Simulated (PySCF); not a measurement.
CH4BeSSe. Atoms are numbered in the order given.

```xyz
8

Be     0.1917    -0.2512    -0.2566
S     -0.1914    -1.4316    -1.6976
C     -2.0325    -1.3062    -1.8284
H     -2.5167    -1.7105    -0.9300
H     -2.3200    -1.9139    -2.6964
H     -2.3486    -0.2686    -1.9962
Se     0.6232     1.0489     1.2507
H      0.4876    -0.0222     2.2568
```
Charge 0, spin multiplicity 1.

Geometry optimised at TPSSh-D3(BJ)/def2-SVP. The structure was generated by enumeration; whether it is a known compound was not checked. The values are those of a single conformer.

Calculation: M06-2X/def2-TZVPD run with PySCF.

Atomic charges (e):

```json
[
 {"atom": "Be1", "IAO": "1.38", "meta-Löwdin": "1.19"},
 {"atom": "S2", "IAO": "-0.70", "meta-Löwdin": "-0.62"},
 {"atom": "C3", "IAO": "___", "meta-Löwdin": "-0.38"},
 {"atom": "H4", "IAO": "___", "meta-Löwdin": "0.13"},
 {"atom": "H5", "IAO": "___", "meta-Löwdin": "0.14"},
 {"atom": "H6", "IAO": "___", "meta-Löwdin": "0.13"},
 {"atom": "Se7", "IAO": "___", "meta-Löwdin": "-0.65"},
 {"atom": "H8", "IAO": "0.06", "meta-Löwdin": "0.07"}
]
```

### Question
Some entries are withheld; supply them. (Estimate from the structure and the level; the computed values follow.)

### Answer

- C3, IAO: -0.49
- H4, IAO: 0.16
- H5, IAO: 0.17
- H6, IAO: 0.16
- Se7, IAO: -0.73
